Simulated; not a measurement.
Isolated molecules relaxed with PBE0-D4/def2-TZVP; ΔE leaves out vibrations. CBS: MP2 limit from def2 TZ/QZ plus the TZ coupled-cluster correction, frozen cores. This one scheme is used for every species. Functionals use def2-TZVPP. Triplets are unrestricted, without spin–orbit coupling.

`B[SiH](C)Cl` → `B[SiH2]Cl` + `[CH2]` (triplet)  (formal loss of a carbene)

`B[SiH](C)Cl`:

Cartesian coordinates in Å:
```
B 1.418 -1.022 -0.634
Si 0.212 0.529 -0.264
C -1.446 0.186 0.509
Cl 1.469 1.396 1.162
H 2.292 -0.949 -1.446
H 1.362 -2.002 0.049
H 0.064 1.521 -1.362
H -1.345 -0.492 1.358
H -1.914 1.111 0.853
H -2.113 -0.278 -0.225
```

`B[SiH2]Cl`:

```xyz
7

B     0.800   -0.339   -0.878
Si   -0.563    0.223    0.479
Cl    0.141    0.204    2.419
H     0.470   -0.369   -2.028
H     1.920   -0.642   -0.601
H    -1.026    1.606    0.185
H    -1.742   -0.684    0.424
```

`[CH2]` (triplet):

```xyz
3

C    -0.087   -0.256    0.056
H     0.733    0.050    0.687
H    -0.646    0.206   -0.743
```

```csv
level,ΔE (kJ/mol)
BHLYP-D4,462.3
PBE-QIDH,478.7
MP2/def2-SVP,466.7
CCSD(T)/def2-TZVPP,469.3
```

(1) What does CCSD(T)/CBS give? (Estimate.)

Largest T1 diagnostic among the species: 0.011.

## Answers

(1) Computed: +482.1 kJ/mol. The listed levels differ from it by -19.8, -3.4, -15.4, -12.8 kJ/mol.

From PBE to PBE0 (25 % exact exchange), in def2-TZVPP and without D4, ΔE moves by −8.5 kJ/mol. The D4 term adds +11.7 kJ/mol with B3LYP and +6.3 kJ/mol with PBE0; it sums over pairs of atoms, weighted by their polarisabilities, and B3LYP, whose exchange is more repulsive, gets the larger term. Leaving LDA and LC-ωPBE aside and taking each functional with its dispersion term where it has one, the values, not all of them listed here, spread over 32.6 kJ/mol, from r2SCAN0-D4 to ωB97X-V. LDA lies +72.8 kJ/mol from PBE without D4.

B3LYP here is the variant with VWN-RPA as its local correlation; programs differ in this.

CCSD(T)/CBS has its own doubt, a few kJ/mol and more with outer-core shells, so smaller differences from it don't rank the levels.

Wall times of runs on species here (3 to 10 atoms): CCSD(T)/def2-SVP single point (3 runs), 0.46 to 3.7 s each; BHLYP-D4/def2-TZVPP single point (3 runs), 0.41 to 4.3 s each; PBE0-D4/def2-TZVPP single point (3 runs), 0.5 to 4.1 s each; wB97X-V/def2-TZVPP single point (3 runs), 0.96 to 11 s each; PBE0-D4/def2-TZVP relaxation (3 runs), 2.4 to 86 s each; PBE0-D4/def2-TZVP vibrational analysis (3 runs), 1.9 s to 2.7 min each. They ran on 2 threads of AMD EPYC 7R13 or Arm Neoverse V2. The hosts were shared with other jobs. The program was a development build.
